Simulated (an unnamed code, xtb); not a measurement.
One start relaxed at several levels (xtb for GFN2-xTB, else the unnamed code in def2-TZVP; correlated levels with the program's default frozen cores; the unnamed code runs restricted): C3H4O (intended: SMILES C#CCO), positions of C1 and O4 exchanged.

```xyz
8

C     -0.7384     0.1092     1.4011
C      0.0919     0.2954    -0.7729
C      0.1678    -0.4417     0.4892
O      0.0298     0.9021    -1.8128
H     -0.0247     1.4347    -2.7257
H     -0.0821    -1.5082     0.2995
H      1.2030    -0.3682     0.8880
H     -0.6473    -0.4234     2.2336
```
Charge 0, spin multiplicity 1.

MP2 started from a stationary point reached with PBE0-D3(BJ)/def2-TZVP. Bonds are judged by distance (1.2 times the sum of covalent radii, 1.32 for bridging hydrogen, 1.5 where pieces are held stiffly; atoms across a flat four-ring of two O, N, S or halogen bridges, and doubly bridged s-block atoms, are not joined).

```tsv
level	first stationary point	lowering from it (kcal/mol)	final structure	point group	C–C bonds (Å)	C–O bonds (Å)	C–H bonds (Å)	lowest mode (cm⁻¹)	rough cost (core-s, shared machine)
GFN2-xTB	minimum	0.0	lost C–C, C–H, C–O, O–H; formed C–C, C–H, C–O, O–H (bonds: 2 C–C, 3 C–H, 1 C–O, 1 H–O)	C1	1.449 to 1.534	1.261	1.095 to 1.101	174	-
PBE0-D3(BJ)	not proven a minimum (small imaginary modes left: 15i cm⁻¹)	0.0	CC#CO	C1	1.199 to 1.453	1.308	1.093	15i	200
MP2	not proven a minimum (small imaginary modes left: 14i cm⁻¹)	0.0	CC#CO	C1	[?]	[?]	[?]	14i	500 (from a pre-relaxed start)
```

Question: Estimate the withheld MP2 entries.

Answer: 
- MP2, C–C bonds (Å): 1.212 to 1.461
- MP2, C–O bonds (Å): 1.320
- MP2, C–H bonds (Å): 1.091

GFN2-xTB: Another start of this set ends 100.5 kcal/mol lower at this level (C#COC; Cs).
PBE0-D3(BJ): The intended structure (SMILES C#CCO) lies 1.51 kcal/mol higher at this level.
MP2: Another start of this set ends 1.54 kcal/mol lower at this level (the intended structure, SMILES C#CCO; C1).
